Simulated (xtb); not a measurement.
xtb input (GFN2-xTB):

```bash
xtb mol.xyz --gfn 2 --ohess tight --chrg -1 --uhf 0
```
mol.xyz:
```
13

C      2.14788159     0.37135941     0.22322715
C      0.74566520     0.21341466     0.10677139
C     -0.23100881     1.11303224    -0.29142686
C     -1.51252392     0.47359799    -0.34911237
C     -1.45576498    -0.81819448    -0.01239853
C      0.05374694    -1.13764612     0.25846875
H      2.70198373    -0.48234495     0.54584115
H      2.63946312     1.32392213     0.07034966
H     -0.06412582     2.15538933    -0.54155187
H     -2.42477611     1.00491331    -0.66958446
H     -2.23239752    -1.55384800    -0.00827365
H      0.44472395    -1.89955551    -0.35819850
H      0.20632914    -1.50258041     1.30085401
```

Output:

```
           -------------------------------------------------
          |                Calculation Setup                |
           -------------------------------------------------

           -------------------------------------------------
          |                 G F N 2 - x T B                 |
           -------------------------------------------------

        Reference                      10.1021/acs.jctc.8b01176
      * Hamiltonian:
        H0-scaling (s, p, d)           1.850000    2.230000    2.230000
        zeta-weighting                 0.500000
      * Dispersion:
        s8                             2.700000
        a1                             0.520000
        a2                             5.000000
        s9                             5.000000
      * Repulsion:
        kExp                           1.500000    1.000000
        rExp                           1.000000
      * Coulomb:
        alpha                          2.000000
        third order                    shell-resolved
        anisotropic                    true
        a3                             3.000000
        a5                             4.000000
        cn-shift                       1.200000
        cn-exp                         4.000000
        max-rad                        5.000000

          ...................................................
          :                      SETUP                      :
          :.................................................:
          :  # basis functions                  31          :
          :  # atomic orbitals                  31          :
          :  # shells                           19          :
          :  # electrons                        32          :
          :  max. iterations                   250          :
          :  Hamiltonian                  GFN2-xTB          :
          :  restarted?                      false          :
          :  GBSA solvation                  false          :
          :  PC potential                    false          :
          :  electronic temp.          300.0000000     K    :
          :  accuracy                    1.0000000          :
          :  -> integral cutoff          0.2500000E+02      :
          :  -> integral neglect         0.1000000E-07      :
          :  -> SCF convergence          0.1000000E-05 Eh   :
          :  -> wf. convergence          0.1000000E-03 e    :
          :  Broyden damping             0.4000000          :
          :  net charge                         -1          :
          :  unpaired electrons                  0          :
          ...................................................

 iter      E             dE          RMSdq      gap      omega  full diag
   1    -16.7548387 -0.167548E+02  0.357E+00    2.95       0.0  T
   2    -16.7836989 -0.288601E-01  0.202E+00    2.30       1.0  T
   3    -16.7862054 -0.250653E-02  0.142E+00    2.71       1.0  T
   4    -16.7961043 -0.989892E-02  0.608E-01    2.52       1.0  T
   5    -16.7977338 -0.162952E-02  0.160E-01    2.48       1.0  T
   6    -16.7978968 -0.162938E-03  0.584E-02    2.49       1.0  T
[...]
     3   6 C        9   1 H                                       1.0812894
     4   6 C       10   1 H                                       1.0884096
     5   6 C       11   1 H                                       1.0810715 (min)
     6   6 C       12   1 H                                       1.1007372
     6   6 C       13   1 H                                       1.1009046

 * 2 distinct bonds (by element types)

   Z      Z             #   av. dist./Å        max./Å        min./Å
   1 H    6 C           7     1.0880247     1.1009046     1.0810715
   6 C    6 C           4     1.3826804     1.4062034     1.3595445

           -------------------------------------------------
          |               Frequency Printout                |
           -------------------------------------------------
 projected vibrational frequencies (cm⁻¹)
eigval :       -0.00    -0.00    -0.00    -0.00     0.00     0.00
eigval :      180.28   349.60   357.20   446.41   517.50   567.36
eigval :      610.55   615.92   649.75   785.89   850.80   889.95
eigval :      931.46   964.04  1027.95  1095.62  1110.76  1115.71
eigval :     1235.48  1244.01  1330.39  1400.18  1451.82  1473.84
eigval :     1568.82  1634.29  2804.63  2853.95  2951.65  3011.81
eigval :     3016.20  3022.61  3037.50
 reduced masses (amu)
   1:  9.54   2:  9.91   3: 10.40   4:  9.88   5: 10.72   6: 10.98   7:  8.79   8:  7.72
   9:  8.30  10:  5.83  11:  4.26  12:  4.73  13:  2.80  14: 10.81  15:  1.99  16: 11.07
  17:  4.11  18:  8.57  19:  5.85  20:  5.37  21:  5.91  22:  2.81  23:  1.81  24:  4.08
  25:  4.32  26:  7.12  27:  9.44  28:  8.95  29:  4.43  30:  2.27  31: 10.79  32: 11.37
  33:  1.97  34:  1.45  35:  1.78  36:  1.82  37:  1.80  38:  1.83  39:  1.81
 IR intensities (km·mol⁻¹)
   1:  3.05   2:  3.29   3:  6.71   4:  0.86   5: 11.64   6: 12.01   7:  5.23   8:  0.50
   9:  5.89  10:  8.19  11: 31.82  12:  0.45  13:  5.83  14: 14.94  15:  3.27  16:  1.61
Molecule has the following symmetry elements: (sigma)
It seems to be the Cs point group
  17:  0.04  18:  2.35  19:  0.42  20:  2.53  21: 13.08  22:  6.61  23:  1.97  24:  4.26
  25:  4.45  26: 10.48  27: 15.57  28: 34.53  29:172.60  30:  8.67  31:245.50  32:295.65
  33:171.32  34:152.55  35:243.06  36:201.94  37:301.05  38:213.68  39:141.38
 Raman intensities (Ä⁴*amu⁻¹)
   1:  0.00   2:  0.00   3:  0.00   4:  0.00   5:  0.00   6:  0.00   7:  0.00   8:  0.00
   9:  0.00  10:  0.00  11:  0.00  12:  0.00  13:  0.00  14:  0.00  15:  0.00  16:  0.00
  17:  0.00  18:  0.00  19:  0.00  20:  0.00  21:  0.00  22:  0.00  23:  0.00  24:  0.00
  25:  0.00  26:  0.00  27:  0.00  28:  0.00  29:  0.00  30:  0.00  31:  0.00  32:  0.00
  33:  0.00  34:  0.00  35:  0.00  36:  0.00  37:  0.00  38:  0.00  39:  0.00
 output can be read by thermo (or use thermo option).
 writing <g98.out> molden fake output.
 recommended (thermochemical) frequency scaling factor: 1.0
           -------------------------------------------------
          |             Thermodynamic Functions             |
           -------------------------------------------------

cs  symmetry found (for desy threshold:  0.10E+00) used in thermo

          ...................................................
          :                      SETUP                      :
          :.................................................:
          :  # frequencies                          33      :
          :  # imaginary freq.                       0      :
          :  linear?                             false      :
          :  only rotor calc.                    false      :
          :  symmetry                               cs      :
          :  rotational number                       1      :
          :  scaling factor                  1.0000000      :
          :  rotor cutoff                   50.0000000 cm⁻¹ :
          :  imag. cutoff                  -20.0000000 cm⁻¹ :
          :.................................................:

    mode    ω/cm⁻¹     T·S(HO)/kcal·mol⁻¹    T·S(FR)/kcal·mol⁻¹   T·S(vib)
   ------------------------------------------------------------------------
       1    180.28    -0.69335 ( 99.41%)    -0.67642 (  0.59%)    -0.69325
   ------------------------------------------------------------------------

   temp. (K)  partition function   enthalpy   heat capacity  entropy
                                   cal/mol     cal/K/mol   cal/K/mol   J/K/mol
 298.15  VIB   4.38                 1799.965     16.298      8.973
         ROT  0.102E+06              888.752      2.981     25.892
         INT  0.445E+06             2688.718     19.279     34.865
         TR   0.681E+27             1481.254      4.968     39.002
         TOT                        4169.9716    24.2475    73.8672   309.0603

       T/K    H(0)-H(T)+PV         H(T)/Eh          T*S/Eh         G(T)/Eh
   ------------------------------------------------------------------------
    298.15    0.664527E-02    0.109400E+00    0.350967E-01    0.743029E-01
   ------------------------------------------------------------------------

         :::::::::::::::::::::::::::::::::::::::::::::::::::::
         ::                  THERMODYNAMIC                  ::
         :::::::::::::::::::::::::::::::::::::::::::::::::::::
         :: total free energy         -16.446836207508 Eh   ::
         ::.................................................::
         :: total energy              -16.521139057703 Eh   ::
         :: zero point energy           0.102754259417 Eh   ::
         :: G(RRHO) w/o ZPVE           -0.028451409222 Eh   ::
         :: G(RRHO) contrib.            0.074302850195 Eh   ::
         :::::::::::::::::::::::::::::::::::::::::::::::::::::

optimized geometry written to: xtbopt.xyz

           -------------------------------------------------
          | TOTAL ENERGY              -16.521139057703 Eh   |
          | TOTAL ENTHALPY            -16.411739525505 Eh   |
          | TOTAL FREE ENERGY         -16.446836207508 Eh   |
          | GRADIENT NORM               0.000171172512 Eh/α |
          | HOMO-LUMO GAP               2.570816957179 eV   |
Note: The following floating-point exceptions are signalling: IEEE_UNDERFLOW_FLAG IEEE_DENORMAL
normal termination of xtb
           -------------------------------------------------

------------------------------------------------------------------------
------------------------------------------------------------------------
 total:
 SCF:
 ANC optimizer:
 analytical hessian:
```

It need not be the lowest isomer of its formula. Whether it binds its extra electron was not tested at this geometry.
